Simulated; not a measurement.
Harmonic frequencies (cm⁻¹) at PBE0-D4/def2-TZVP from the program: 49, 80, 87, 99, 129, 193, 385, 433, 445, 457, 491, 556, 604, 665, 698, 772, 850, 885, 906, 933, 938, 939, 944, 1163, 2194, 2210, 2213, 2222, 2223, 2224, 2228, 2584, 2674.

**Question.** Which molecule is it?
A. `B[SiH2][SiH2][SiH3]`
B. `CC1=N[CH]1[SnH3]`
C. `B[SiH]([SiH3])[SiH3]`
D. `[SiH3]B([SiH3])[SiH3]`

**Answer.** C.

Wall-clock times of runs on species here: PBE0-D4/def2-TZVP vibrational analysis (4 runs), 2.1 to 3 min each. They ran on 4 threads of Arm Neoverse V2 or Intel Xeon 6975P-C (where recorded). Some shared hosts; development build.
